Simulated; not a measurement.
Species: Cu2+. Configuration: [Ar] 3d9 (the NIST ground configuration). Calculated with a radial shooting solver on a logarithmic mesh with Libxc functionals: scalar-relativistic Kohn-Sham, r2SCAN, spin-polarised, spherical densities, finite nucleus; open shells are filled with parallel spins first; meta-GGA in the generalised Kohn-Sham scheme; Fermi nuclear charge, rms radius 3.8823 fm.

Radial electron density D(r) = 4 pi r^2 rho(r):

| r (bohr) | D(r) (e/bohr) | spin D(r) |
|---|---|---|
| 0.00282 | 1.599 | -0.0000170 |
| 0.003179 | 1.980 | -0.0000210 |
| 0.003585 | 2.445 | -0.0000259 |
| 0.004042 | 3.011 | -0.0000319 |
| 0.004557 | 3.695 | -0.0000391 |
| 0.005138 | 4.517 | -0.0000478 |
| 0.005793 | 5.498 | -0.0000581 |
| 0.006531 | 6.660 | -0.0000703 |
| 0.007423 | 8.123 | -0.0000857 |
| 0.00837 | 9.723 | -0.000102 |
| 0.009437 | 11.56 | -0.000122 |
| 0.01064 | 13.63 | -0.000143 |
| 0.012 | 15.94 | -0.000167 |
| 0.01353 | 18.45 | -0.000193 |
| 0.01525 | 21.12 | -0.000221 |
| 0.0172 | 23.88 | -0.000250 |
| 0.01954 | 26.81 | -0.000280 |
| 0.02204 | 29.42 | -0.000308 |
| 0.02484 | 31.72 | -0.000333 |
| 0.02801 | 33.57 | -0.000353 |
| 0.03158 | 34.81 | -0.000365 |
| 0.03561 | 35.33 | -0.000366 |
| 0.04015 | 35.08 | -0.000346 |
| 0.04527 | 34.10 | -0.000288 |
| 0.05145 | 32.47 | -0.000144 |
| 0.05801 | 30.69 | 0.000142 |
| 0.06541 | 29.09 | 0.000710 |
| 0.07375 | 28.11 | 0.00180 |
| 0.08315 | 28.12 | 0.00382 |
| 0.09375 | 29.32 | 0.00741 |
| 0.1057 | 31.63 | 0.0136 |
| 0.1192 | 34.64 | 0.0240 |
| 0.1355 | 37.81 | 0.0420 |
| 0.1527 | 39.83 | 0.0681 |
| 0.1722 | 40.15 | 0.106 |
| 0.1942 | 38.33 | 0.160 |
| 0.2189 | 34.52 | 0.234 |
| 0.2468 | 29.44 | 0.328 |
| 0.2783 | 24.21 | 0.445 |
| 0.3138 | 20.06 | 0.580 |
| 0.3566 | 17.79 | 0.737 |
| 0.4021 | 17.82 | 0.884 |
| 0.4533 | 19.38 | 1.02 |
| 0.5111 | 21.34 | 1.11 |
| 0.5763 | 22.55 | 1.14 |
| 0.6498 | 22.28 | 1.12 |
| 0.7326 | 20.41 | 1.04 |
| 0.826 | 17.35 | 0.919 |
| 0.9388 | 13.49 | 0.761 |
| 1.059 | 9.956 | 0.605 |
| 1.193 | 6.938 | 0.456 |
| 1.346 | 4.600 | 0.325 |
| 1.517 | 2.922 | 0.217 |
| 1.711 | 1.786 | 0.135 |
| 1.929 | 1.048 | 0.0772 |
| 2.175 | 0.5845 | 0.0399 |
| 2.472 | 0.2918 | 0.0171 |
| 2.787 | 0.1394 | 0.00653 |
| 3.142 | 0.05999 | 0.00196 |
| 3.543 | 0.02281 | 0.000370 |

D(r) has 3 maxima, at r = 0.0365, 0.165, 0.600 bohr, and minima at 0.0780, 0.377 bohr, inside which lie 2.09, 10.84 electrons.

Timing: the run behind this took 0.12 s of wall time on one thread (processor not recorded).
